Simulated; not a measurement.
Rn III, configuration [Hg] 6p4 (the NIST ground configuration). Calculated with a radial shooting solver on a logarithmic mesh with Libxc functionals: non-relativistic Kohn-Sham, TPSS, spin-polarised, spherical densities, point nucleus; open shells are filled with parallel spins first (spin-orbit coupling, left out, can overturn this in heavy ions); meta-GGA in the generalised Kohn-Sham scheme; relativity is left out, which matters for an element this heavy. Some entries of the table are withheld. Estimate them.

orbital,occ.,eigenvalue (eV),r(max) (bohr)
1s up,1,-87330.84,0.01168
1s down,1,-87330.80,0.01168
2s up,1,-14906.65,0.06329
2s down,1,-14906.64,0.06329
2p up,3,-14379.86,0.04904
2p down,3,-14379.83,0.04904
3s up,1,-3653.281,0.1718
3s down,1,-3653.258,0.1718
3p up,3,-3400.408,0.1613
3p down,3,-3400.376,0.1613
3d up,5,-2929.941,0.1263
3d down,5,-2929.909,0.1263
4s up,1,-873.2522,0.3785
4s down,1,-873.2139,0.3785
4p up,3,-759.6890,0.3762
4p down,3,-759.6435,0.3762
4d up,5,-549.7114,0.3656
4d down,5,-549.6577,0.3656
4f up,7,-262.8275,0.3170
4f down,7,-262.7636,0.3170
5s up,1,-180.7947,0.8043
5s down,1,-180.6475,0.8046
5p up,3,-140.1426,0.8371
5p down,3,-139.9947,0.8375
5d up,5,(1),(2)
5d down,5,(3),(4)
6s up,1,(5),1.838
6s down,1,(6),1.826
6p up,3,-25.4450,2.047
6p down,1,-23.8432,2.050

Answer. 
(1) 5d up eigenvalue (eV): -71.5982
(2) 5d up r(max) (bohr): 0.9277
(3) 5d down eigenvalue (eV): -71.3566
(4) 5d down r(max) (bohr): 0.9276
(5) 6s up eigenvalue (eV): -35.4210
(6) 6s down eigenvalue (eV): -33.8312

Cost: the calculation behind this needed 0.23 s of wall time on one thread (processor not recorded).
